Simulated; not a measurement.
The numbers below are computed, except where a source is named.
Ac, 89 electrons, occupied as [Rn] 6d1 7s1 7p1 (not the ground configuration).

Code: a radial shooting solver on a logarithmic mesh with Libxc functionals. Model: Dirac Kohn-Sham, PBE, spin-unpolarised, spherical densities, point nucleus; open shells are shared between the two j in proportion to 2j + 1.

Energy parts (eV):
part                       energy
total                  -701672.26
kinetic                 846363.40
electron-nucleus      -1799279.81
Hartree                 263503.12
exchange-correlation    -12258.97

Orbitals (lengths in bohr, moments of r in powers of bohr; r(90%) holds 90 % of the orbital's charge):
| orbital | occ. | eigenvalue (eV) | <r^4> | r(90%) | <1/r> |
|---|---|---|---|---|---|
| 1s1/2 | 2 | -106892.4 | 2.327e-07 | 0.0264 | 116.1 |
| 2s1/2 | 2 | -19712.16 | 0.00003214 | 0.0938 | 29.12 |
| 2p1/2 | 2 | -18982.57 | 0.00001858 | 0.0815 | 29.01 |
| 2p3/2 | 4 | -15731.13 | 0.00003335 | 0.0945 | 21.93 |
| 3s1/2 | 2 | -4915.218 | 0.001147 | 0.228 | 10.62 |
| 3p1/2 | 2 | -4585.007 | 0.0009798 | 0.220 | 10.52 |
| 3p3/2 | 4 | -3842.531 | 0.001502 | 0.244 | 8.649 |
| 3d3/2 | 4 | -3315.199 | 0.0009603 | 0.219 | 8.552 |
| 3d5/2 | 6 | -3162.117 | 0.001087 | 0.226 | 8.163 |
| 4s1/2 | 2 | -1221.943 | 0.02378 | 0.484 | 4.541 |
| 4p1/2 | 2 | -1074.927 | 0.02448 | 0.488 | 4.427 |
| 4p3/2 | 4 | -884.7422 | 0.03630 | 0.538 | 3.785 |
| 4d3/2 | 4 | -649.2866 | 0.03909 | 0.551 | 3.600 |
| 4d5/2 | 6 | -614.0509 | 0.04369 | 0.566 | 3.464 |
| 4f5/2 | 6 | -305.5427 | 0.05059 | 0.587 | 3.180 |
| 4f7/2 | 8 | -296.6687 | 0.05347 | 0.595 | 3.129 |
| 5s1/2 | 2 | -262.8279 | 0.4596 | 1.01 | 1.982 |
| 5p1/2 | 2 | -207.5852 | 0.5671 | 1.07 | 1.868 |
| 5p3/2 | 4 | -164.9450 | 0.8522 | 1.18 | 1.633 |
| 5d3/2 | 4 | -84.6274 | 1.579 | 1.38 | 1.402 |
| 5d5/2 | 6 | -78.4573 | 1.790 | 1.43 | 1.353 |
| 6s1/2 | 2 | -41.6199 | 11.83 | 2.28 | 0.8252 |
| 6p1/2 | 2 | -26.3324 | 20.02 | 2.60 | 0.7243 |
| 6p3/2 | 4 | -19.6017 | 33.10 | 2.95 | 0.6301 |
| 6d3/2 | 0.4 | -3.4108 | 313.7 | 5.17 | 0.3901 |
| 6d5/2 | 0.6 | -2.9969 | 394.4 | 5.48 | 0.3692 |
| 7s1/2 | 1 | -4.6711 | 638.3 | 6.20 | 0.2948 |
| 7p1/2 | 0.333333 | -2.1735 | 1873 | 8.12 | 0.2259 |
| 7p3/2 | 0.666667 | -1.6300 | 3132 | 9.24 | 0.1975 |

The highest occupied level is 7p3/2 at -1.630 eV. Summed over all electrons, <r^2> = 129.0 bohr^2, which gives a Langevin (diamagnetic) susceptibility term of -102 x 10^-6 cm^3/mol. The density falls to 0.001 e/bohr^3 at r = 5.67 bohr.

The calculation behind this took 0.32 s of wall time on one thread (processor not recorded).
